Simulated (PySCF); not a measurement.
Species: C₃H₇BO₂.
Atom-mapped SMILES: `[BH2:1][CH:2]1[O:3][CH2:4][CH2:5][O:6]1` (hydrogens: H7, H8 on B1; H9 on C2; H10, H11 on C4; H12, H13 on C5)

Computed with PBE0-D3(BJ)/def2-SVP geometry optimisation, gas phase in PySCF 2.14.0.

Entries marked ? are missing. Bonds in one row agree within 0.01 Å.

| coordinate | value |
| --- | --- |
| B1–C2 | ? |
| C2–O3, C2–O6 | ? |
| O3–C4, C5–O6 | ? |
| C4–C5 | ? |
| B1–H7, B1–H8 | 1.205 Å |
| C2–H9 | 1.143 Å |
| C4–H10, C5–H12 | 1.100 Å |
| C4–H11, C5–H13 | 1.106 Å |
| B1–C2–O3 | 117.5° |
| O3–C2–O6 | ? |
| C2–O3–C4 | ? |
| O3–C4–C5 | ? |

Task: Estimate the withheld lengths and angles.

Result: 
- B1–C2 = 1.555 Å, drawn single (three-coordinate boron to sp3 carbon bearing two oxygens); 0.04 Å below the sum of covalent radii, 1.60 Å.
- C2–O3, C2–O6 = 1.396 Å, drawn single (sp3 carbon bearing two oxygens to cyclic ether oxygen); 0.02 Å below the sum of covalent radii, 1.42 Å.
- O3–C4, C5–O6 = 1.407 Å, drawn single (cyclic ether oxygen to sp3 carbon bound to oxygen); 0.01 Å below the sum of covalent radii, 1.42 Å.
- C4–C5 = 1.547 Å, drawn single (both ends sp3 carbon bound to oxygen); 0.03 Å above the sum of covalent radii, 1.52 Å.
- O3–C2–O6 = 106.1°, at the sp3 carbon bearing two oxygens, inside a 5-membered ring; the outer atoms are 2.231 Å apart.
- C2–O3–C4 = 106.2°, at the cyclic ether oxygen, inside a 5-membered ring; the outer atoms are 2.243 Å apart.
- O3–C4–C5 = 104.1°, at the sp3 carbon bound to oxygen, inside a 5-membered ring; the outer atoms are 2.331 Å apart.

Radii are Cordero's, carbon taken as 0.76, 0.73 or 0.69 Å for four, three, and two or fewer neighbours.

PBE0-D3(BJ)/def2-SVP frequencies: not computed here. The numbers are those of one conformer (H–B1–C2–O3 30° and -159°, B1–C2–O3–C4 169°, C2–O3–C4–C5 -19°, O3–C4–C5–O6 -3°, C4–C5–O6–C2 25°).

The PBE0-D3(BJ)/def2-SVP geometry optimisation behind this (13 atoms in its input) took 84 s (wall time) on one thread of Arm Neoverse N1, with a peak memory of 0.5 GiB. The host was shared with other jobs, which can slow a run.
